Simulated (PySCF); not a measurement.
Here is a job for PySCF.
```python
from pyscf import gto, scf, dft

mol = gto.M(
    atom='''
C    -2.818338    0.033977    0.261488
C    -1.447947    0.013488    0.133730
C    -0.737477   -1.196442   -0.117320
C     0.623604   -1.214070   -0.243791
C     1.360160   -0.028823   -0.128112
O     2.710769   -0.093964   -0.260952
C     0.693229    1.174806    0.118009
C    -0.670152    1.200705    0.245963
H    -3.347230    0.950289    0.450782
H    -3.399272   -0.866022    0.175617
H    -1.300335   -2.113312   -0.207435
H     1.159120   -2.131156   -0.433806
H     3.093877    0.786061   -0.160172
H     1.266857    2.089354    0.206787
H    -1.177650    2.134648    0.436029
''',
    basis='sto-3g',
    charge=0,
    spin=1,
    verbose=4,
)

mf = dft.UKS(mol)
mf.xc = 'm06'
mf.kernel()
mf.analyze()
```

Question: Predict the number of basis functions from PySCF with M06/STO-3G.

Answer: 47

Question: Predict the dipole moment from M06/STO-3G.

Answer: 1.66 D

Question: What nuclear repulsion energy does M06/STO-3G give?

Answer: 334.5119 Eh

Question: What is the computed total energy (M06/STO-3G)?

Answer: -341.4317 Eh

Question: What is the computed HOMO energy (M06/STO-3G)?

Answer: -2.64 eV

Question: What <S^2> does M06/STO-3G give?

Answer: 0.790

These values belong to the state on which the SCF converged, which isn't shown to be the lowest.
